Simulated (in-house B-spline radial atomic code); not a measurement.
**BLYP excitations of Ac3+**

Method: BLYP. Computed with an all-electron radial atomic-structure program (B-spline basis): linear response of the closed shell [Xe] 4f14 5d10 6s2 6p6 with the functional's adiabatic kernel; scalar-relativistic (spin-free one-electron X2C), finite nucleus, no spin-orbit coupling, no double excitations, S, P, D and F terms only; shells from n = 4 respond. Only terms of natural parity with L up to 3 were computed.

Spin-orbit coupling is strong here, so these LS terms don't match observed levels.

Command:
```bash
python run_td.py task.json out
```
Settings (radii: box in bohr, nucleus in fm):
```
Z                        89
electrons                86
configuration            [Xe] 4f14 5d10 6s2 6p6
hamiltonian              x2c
method                   b88,lyp
box_radius               23.08
rms_radius               5.66974
intervals                71
```

Cost of the run: 3.9 s on 1 thread of Intel(R) Xeon(R) Platinum 8488C (Sapphire Rapids), with other jobs on the host.

The lowest states, in the order of their Tamm-Dancoff energies; the method's threshold (minus the highest occupied level) is 41.12 eV. Labels give the largest channel, * marks a mixed state, and oscillator strengths are full-response dipole values. Semilocal kernels can invert the small singlet-triplet splittings of Rydberg terms. Energies in eV:

| state | full response | Tamm-Dancoff | oscillator strength |
| --- | --- | --- | --- |
| 6p → 6d 3P | 19.133 | 19.181 | - |
| 6p → 5f 3D | 19.328 | 19.381 | - |
| 6p → 6d 3F | 19.362 | 19.415 | - |
| 6p → 7s 3P | 20.405 | 20.410 | - |
| 6p → 6d 1F | 20.511 | 20.528 | - |
| 6p → 7s 1P | ? | ? | ? |
| 6p → 5f 1D | 22.423 | 22.621 | - |
| 6p → 6d 1P | 23.861 | 24.436 | 5.69 |
| 6p → 7p 3S | 25.424 | 25.434 | - |
| 6p → 7p 3D | ? | ? | - |

Problem. Where does 6p → 7s 1P lie?

Solution. At 20.708 eV in full response, 20.732 eV in Tamm-Dancoff, oscillator strength 0.27.

Problem. Where does 6p → 7p 3D lie?

Solution. At 25.578 eV in full response, 25.583 eV in Tamm-Dancoff.

Problem. How large is the singlet-triplet splitting of 6p → 6d (F terms) in Tamm-Dancoff?

Solution. 1.11 eV, from the unrounded values.

Problem. What polarisabilities and dispersion coefficient does the method give?

Solution. Dipole 10.03 bohr³, quadrupole 42.93 bohr⁵, C6 79.68 hartree·bohr⁶ for two such species.
